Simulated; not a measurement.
Consider the substitution at a C–O bond: `CC[O][AlH2]` + `C#CO` → `C#COCC` + `[OH][AlH2]`.

Isolated molecules relaxed with PBE0-D4/def2-TZVP; ΔE leaves out vibrations. CBS: MP2 limit from def2 TZ/QZ plus the TZ coupled-cluster correction, frozen cores. This one scheme is used for every species. Functionals use def2-TZVPP. B3LYP here is the variant with VWN-RPA as its local correlation; programs differ in this. Each species was taken in one conformer, which may not be the lowest.

Question: Is it downhill or uphill in electronic energy at CCSD(T)/CBS, and by how much? (An estimate is asked.)

Answer: the program gave: Downhill: ΔE = -0.23 eV.

Question: What do these levels give: PBE-D4, r2SCAN-D4, B3LYP-D4, ωB97X-V, PBE, r2SCAN, PBE0, HF/def2-TZVPP, MP2/def2-QZVPP, SCS-MP2/def2-QZVPP, HF/CBS(def2), MP2/CBS(def2)? (Estimate.)

Answer: Computed: PBE-D4 -0.19, r2SCAN-D4 -0.22, B3LYP-D4 -0.19, ωB97X-V -0.20, PBE -0.19, r2SCAN -0.21, PBE0 -0.18, HF/def2-TZVPP -0.17, MP2/def2-QZVPP -0.26, SCS-MP2/def2-QZVPP -0.24, HF/CBS(def2) -0.17, MP2/CBS(def2) -0.26 eV.

Largest T1 diagnostic among the species: 0.013.

In def2-TZVPP, CCSD(T) changes the Hartree–Fock value by −0.04 eV (the triples alone add −0.02 eV) and MP2 changes it by −0.08 eV.

Wall-clock times of runs on species here (5 to 11 atoms): PBE0-D4/def2-TZVPP single point (4 runs), 0.45 to 3.9 s each; CCSD(T)/def2-QZVPP single point (2 runs), 30 to 33 s each. They ran on 2 to 4 threads of Arm Neoverse V2 or Intel Xeon 6975P-C (where recorded). Some hosts were shared with other jobs. The program was a development build.
